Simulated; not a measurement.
Values are calculated unless marked as measured or tabulated.
Question: Successive ionisation energies (eV) of one element, from differences of total energies of ions in their ground configurations, starting at charge 44: 2323.4, 2387.8, 2470.7, 2537.4, 2604.4, 2671.6, 2739.1, 3000.1, 3063.8, 3126.4, 3210.3, 3275.3, 3339.0, 3507.4, 3578.1, 6390.2, 6544.1, 6698.7, 6854.1, 7009.8, 7213.9, 7375.4. Code: a radial shooting solver on a logarithmic mesh with Libxc functionals. Model: non-relativistic Kohn-Sham, TPSS, spin-polarised, spherical densities, point nucleus; open shells are filled with parallel spins first (spin-orbit coupling, left out, can overturn this in heavy ions); meta-GGA in the generalised Kohn-Sham scheme; relativity is left out, which matters for an element this heavy. Which element is it?

Answer: Francium (Z = 87). The first species listed is Fr44+ in [Kr] 4d7, the last Fr65+ in [Ar] 3d4.

Run times: 23 timed runs behind this took 0.08 to 0.14 s of wall time each (median 0.12 s), on one thread (processor not recorded).
